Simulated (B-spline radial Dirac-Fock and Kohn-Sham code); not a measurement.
Elastic scattering of 296 eV positrons by neutral plutonium

Method: relativistic (Dirac) partial waves in the static field of the Dirac-Fock atom, without polarisation or absorption potentials. Computed with a radial finite-basis atomic code. Below a few hundred eV the neglected polarisation potential matters, most of all at small angles.

```
θ (°)  dσ/dΩ (Å²/sr)
    0           68.4
   10           13.4
   20           2.11
   30          0.690
   40          0.350
   50          0.208
   60          0.135
   70         0.0948
   80         0.0704
   90         0.0547
  100         0.0442
  110         0.0369
  120         0.0318
  130         0.0281
  140         0.0255
  150         0.0237
  160         0.0225
  170         0.0218
  180         0.0216
```

Problem. What integrated cross sections go with this distribution?

Solution. The total elastic cross section is 6.08 Å², the first transport cross section 0.780 Å² and the second, weighted with (3/2) sin²θ, 1.37 Å². The mean deflection is ⟨1 − cos θ⟩ = 0.128, and 3.5 % of the collisions scatter beyond 90°.
